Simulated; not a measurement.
Exchange energies: the exact (Fock) value of the Kohn-Sham orbitals and density-functional approximations, as 100 (|E| - |E exact|)/|E exact|, negative where the magnitude is too small. Species: Md21+ [Hg]; Tc [Kr] 4d5 5s2; He+ 1s1; Lr3+ [Rn] 5f14; Yb [Xe] 4f14 6s2. Method: non-relativistic Kohn-Sham, PBE, spin-polarised, spherical densities, point nucleus; computed with a radial shooting solver on a logarithmic mesh with Libxc functionals. Every spin shell is full or empty, so the densities are truly spherical. Functionals are evaluated on that one density, not self-consistently.

functional,Md21+,Tc,He+,Lr3+,Yb
exact (hartree),-483.463,-124.292,-0.618988,-519.344,-275.800
LDA,-3.57,-5.15,-14.13,-3.36,-3.79
PBEsol,-1.71,-2.37,-6.17,-1.59,-1.63
revPBE,-0.29,-0.24,-0.41,-0.24,+0.02
RPBE,-0.26,-0.18,-0.18,-0.21,+0.06
PW86,-0.48,-0.07,-0.11,-0.45,-0.05
AM05,-3.38,-4.77,-10.91,-3.20,-3.57
SOGGA,-1.72,-2.38,-6.39,-1.60,-1.64
TPSS,-0.50,-0.20,+0.11,-0.46,-0.13
revTPSS,-0.92,-0.86,+0.09,-0.86,-0.65
MVS,0.00,+0.05,+0.12,+0.05,+0.25

Timing: 5 timed runs behind this took 0.05 to 0.31 s of wall time each (median 0.23 s), on one thread (processor not recorded).
